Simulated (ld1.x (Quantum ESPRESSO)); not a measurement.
# LDA (PZ) TM dataset for Ho (Z = 67), scalar-relativistic all-electron reference.

* Element: holmium
* Generator: ld1.x (Quantum ESPRESSO) 7.5
* Type: norm-conserving Troullier–Martins (Kleinman–Bylander form)
* Functional: LDA (PZ)
* Relativity: scalar-relativistic
* Frozen core: [Kr]
* Valence charge: 31
* Reference configuration: 4d10 4f11 5s2 5p6 5d0 6s1 6p0 (charge +1)
* Partial waves: 5s (bound): rc 2.10 bohr; 5p (bound): rc 2.00 bohr; 4d (bound): rc 1.00 bohr; 4f (bound): rc 1.25 bohr
* Local potential: all-electron potential smoothed inside 1.40 bohr (lloc = -1)
* Core correction: none

Occupied shells without a wave of their own: 6s. They enter only through the test configuration that unscreens the potential.

All-electron outer shells of the reference configuration (LDA (PZ), scalar-relativistic, ld1.x):

| shell | level (eV) | outermost node (bohr) | outermost maximum (bohr) |
| --- | --- | --- | --- |
| 4s | -415.09 | 0.27 | 0.48 |
| 4p | -308.95 | 0.27 | 0.51 |
| 4d | -165.59 | 0.25 | 0.52 |
| 5s | -57.19 | 0.62 | 1.13 |
| 5p | -32.64 | 0.66 | 1.29 |
| 4f | -9.95 | – | 0.52 |
| 6s | -9.23 | 1.54 | 3.14 |
| 5d | -7.04 | 0.75 | 2.00 |
| 6p | -5.60 | 1.86 | 4.09 |

Problem. Does the generator finish with these settings?

Solution. No. ld1.x (Quantum ESPRESSO) 7.5 stopped with "run_pseudo: Errors in PS-KS equation": the pseudo-atom solver did not find the valence states with the expected number of nodes, which is the usual sign of a ghost state. Before that it printed "Warning: n=2, l=0 expected 1 nodes, found 2".

Run time: the calculation behind this lasted 0.74 s of wall time on one thread (processor not recorded).
